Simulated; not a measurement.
Bh14+, 93 electrons, occupied as [Rn] 5f7.

Calculated with a radial shooting solver on a logarithmic mesh with Libxc functionals: Dirac Kohn-Sham, exchange-only PBE, spin-unpolarised, spherical densities, finite nucleus; open shells fill j = l - 1/2 first; Fermi nuclear charge, rms radius 5.97 fm (estimated from 0.836 A^(1/3) + 0.57 fm).

Energy parts (hartree):
part                    energy
total              -41723.5454
kinetic             56811.4240
electron-nucleus  -112036.6382
Hartree             14123.8032
exchange             -622.1345

Orbitals (lengths in bohr, moments of r in powers of bohr; r(max) is where P^2 peaks):
orbital  occ.  eigenvalue (hartree)  <1/r>    r(max)
1s1/2       2             -6230.238  166.1  0.005945
2s1/2       2             -1246.630  43.79   0.03780
2p1/2       2             -1212.051  44.11   0.02538
2p3/2       4             -903.7473  27.22   0.03652
3s1/2       2             -337.3198  15.53    0.1081
3p1/2       2             -320.7013  15.52   0.09876
3p3/2       4             -246.9412  11.02    0.1204
3d3/2       4             -220.8904  10.92   0.09142
3d5/2       6             -207.5785  10.19   0.09686
4s1/2       2             -101.1772  6.644    0.2392
4p1/2       2             -93.19747  6.555    0.2337
4p3/2       4             -72.53411  5.020    0.2738
4d3/2       4             -60.05530  4.852    0.2598
4d5/2       6             -56.55754  4.591    0.2705
4f5/2       6             -40.16107  4.372    0.2226
4f7/2       8             -39.14987  4.275    0.2271
5s1/2       2             -32.50161  3.074    0.4790
5p1/2       2             -29.01893  2.972    0.4849
5p3/2       4             -23.18491  2.390    0.5600
5d3/2       4             -18.03784  2.200    0.5812
5d5/2       6             -17.15558  2.099    0.6025
5f5/2       6             -11.05425  1.780    0.6501
5f7/2       1             -10.86053  1.745    0.6610
6s1/2       2             -12.50484  1.468    0.9295
6p1/2       2             -11.16497  1.386    0.9699
6p3/2       4              -9.59891  1.163     1.113

The highest occupied level is 6p3/2 at -261.20 eV. The density falls to 0.001 e/bohr^3 at r = 2.31 bohr. Summed over all electrons, <r^2> = 24.59 bohr^2, which gives a Langevin (diamagnetic) susceptibility term of -19.5 x 10^-6 cm^3/mol. The electron density at the nucleus is 2.245e+07 e/bohr^3.

Cost: the run behind this took 0.17 s of wall time on one thread (processor not recorded).
